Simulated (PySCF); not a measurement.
sulfolane (C4H8O2S), singlet, at a GFN2-xTB geometry. Base run: PySCF with PBE/STO-3G.

The PySCF input:
```python
from pyscf import gto, scf, dft

mol = gto.Mole()
mol.atom = '''
    O     1.599527    0.875451   -0.676870
    S     0.602141    0.398753    0.241387
    O     0.786503    0.704641    1.633386
    C    -1.066395    0.927887   -0.299577
    C    -1.607022   -0.314401   -0.972772
    C    -1.150763   -1.511876   -0.132773
    C     0.351035   -1.401616    0.012803
    H    -1.617656    1.197006    0.596054
    H    -0.960681    1.781152   -0.959337
    H    -2.694366   -0.288813   -1.053931
    H    -1.188259   -0.397225   -1.977514
    H    -1.442733   -2.450882   -0.604557
    H    -1.618134   -1.461242    0.852482
    H     0.753413   -1.918410    0.876248
    H     0.884786   -1.682331   -0.889848
'''
mol.basis = 'sto-3g'
mol.charge = 0
mol.spin = 0
mol.verbose = 3
mol.build()

mf = dft.RKS(mol)
mf.xc = 'pbe'
mf.kernel()
mf.analyze()
```

Variants of this job, named by their change:

| change | E (Eh) | HOMO (eV) | HOMO-LUMO gap (eV) | dipole (D) | core-seconds (rough) | outcome |
|---|---|---|---|---|---|---|
| base | -696.64603 | -1.47 | 5.67 | 2.97 | 8 | converged |
| functional = pbe0; dispersion = d3bj | -696.76243 | -3.09 | 8.38 | 3.47 | 7 | converged |
| functional = bhandhlyp | -697.01576 | -4.70 | 11.18 | 3.92 | 10 | converged |
| functional = tpss | -697.30361 | -1.64 | 5.86 | 2.98 | 10 | converged |
| functional = wb97m_v | - | - | - | - | - | cut at the time limit |
| functional = mn12l | -695.59970 | -1.94 | 7.23 | 3.59 | 20 | converged |
| functional = mn15 | -694.51202 | -3.87 | 9.63 | 3.43 | 10 | converged |
| functional = lda,vwn | -693.24777 | -1.42 | 5.65 | 3.07 | 5 | converged |
| functional = b3lyp | -697.16161 | -2.84 | 7.76 | 3.33 | 10 | converged |
| functional = m06l | -697.11906 | -1.84 | 6.15 | 3.20 | 10 | converged |
| functional = pbe0 | -696.74901 | -3.09 | 8.38 | 3.47 | 9 | converged |
| functional = blyp | -696.97710 | -1.39 | 5.59 | 2.91 | 10 | converged |
| functional = r2scan | -697.05042 | -1.84 | 6.27 | 3.24 | 10 | converged |

Total energies compare only within one method and basis.
